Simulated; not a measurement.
Coulomb parameter of the 6d shell of the hassium ion Hs+ in the model configuration [Rn] 5f14 6d4 7s2 7p1, as a second difference U = [E(n + 0.25) + E(n - 0.25) - 2 E(n)] / (0.25)^2 with all orbitals relaxed. "Bare": the charge of the atom changes with n. "Screened": the 7p shell takes up the change at fixed total charge, which measures U(6d,6d) + U(7p,7p) - 2 U(6d,7p). Calculated with a radial shooting solver on a logarithmic mesh with Libxc functionals: scalar-relativistic Kohn-Sham, PBE, spin-unpolarised, spherical densities, finite nucleus; Fermi nuclear charge, rms radius 5.97 fm (estimated from 0.836 A^(1/3) + 0.57 fm).

start: configuration [Rn] 5f14 6d4 7s2 7p1; E - E(n) (eV) 0.000
bare +0.25: configuration [Rn] 5f14 6d4.25 7s2 7p1; E - E(n) (eV) -3.948
bare -0.25: configuration [Rn] 5f14 6d3.75 7s2 7p1; E - E(n) (eV) 4.558
screened +0.25: configuration [Rn] 5f14 6d4.25 7s2 7p0.75; E - E(n) (eV) -2.088
screened -0.25: configuration [Rn] 5f14 6d3.75 7s2 7p1.25; E - E(n) (eV) 2.191

U(bare) = 9.762 eV, U(screened by 7p) = 1.643 eV, against the Slater integral F0(6d,6d) = 13.034 eV with frozen orbitals.

Run times: 5 timed runs behind this took 0.19 s of wall time each, on one thread (processor not recorded).
